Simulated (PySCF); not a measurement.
Predicted microwave data (PySCF 2.14.0, PBE0-D3(BJ)/def2-SVP geometry optimisation, gas phase) for one isomer of C3H11NOSi:

| Quantity | Value |
| --- | --- |
| Rotational constants | A = 5874, B = 1435, C = 1234 MHz |
| Dipole components | \|μa\| = 0.14 D, \|μb\| = 0.93 D, \|μc\| = 0.01 D |
| Inertial defect | -28.73 u·Å² |
| κ | -0.91 |

Task: Which structure is it? (One computed conformer of each.)
A. `[CH3:1][N:2]([CH3:3])[Si@H:4]([CH3:5])[OH:6]` with C1–N2–Si4–C5 -20°, N2–Si4–O6–H 51°
B. `[CH3:1][O:2][SiH2:3][N:4]([CH3:5])[CH3:6]` with C1–O2–Si3–N4 -176°, O2–Si3–N4–C5 -84°
C. `[CH3:1][CH:2]([CH3:3])[O:4][SiH2:5][NH2:6]` with C1–C2–O4–Si5 -97°, C2–O4–Si5–N6 -138°, O4–Si5–N6–H -84° and 60°

Result: C. It is CC(C)O[SiH2]N, a near-prolate asymmetric top, point group C1. The candidates at the same level (rigid rotor, commonest isotopes):

```tsv
SMILES	A (MHz)	B (MHz)	C (MHz)	μa (D)	μb (D)	μc (D)	Δ (u·Å²)	point group	rotor
CC(C)O[SiH2]N	5874	1435	1234	0.14	0.93	0.01	-28.73	C1	near-prolate asymmetric top
CN(C)[Si@H](C)O	3617	2325	1573	1.04	1.16	1.34	-35.72	C1	asymmetric top
CO[SiH2]N(C)C	5722	1486	1393	0.07	0.07	0.05	-65.61	near Cs	near-prolate asymmetric top
```

`CO[SiH2]N(C)C` has C 13 % too high; `CN(C)[Si@H](C)O` has B 62 % too high. No structure here is proved a minimum.

Timing: 3 timed runs behind this (PBE0-D3(BJ)/def2-SVP geometry optimisation; inputs of 17 atoms) needed 90 s to 5.9 min of wall time each, on one thread of Arm Neoverse N1 (where recorded). Some hosts were shared with other jobs, which can slow a run.
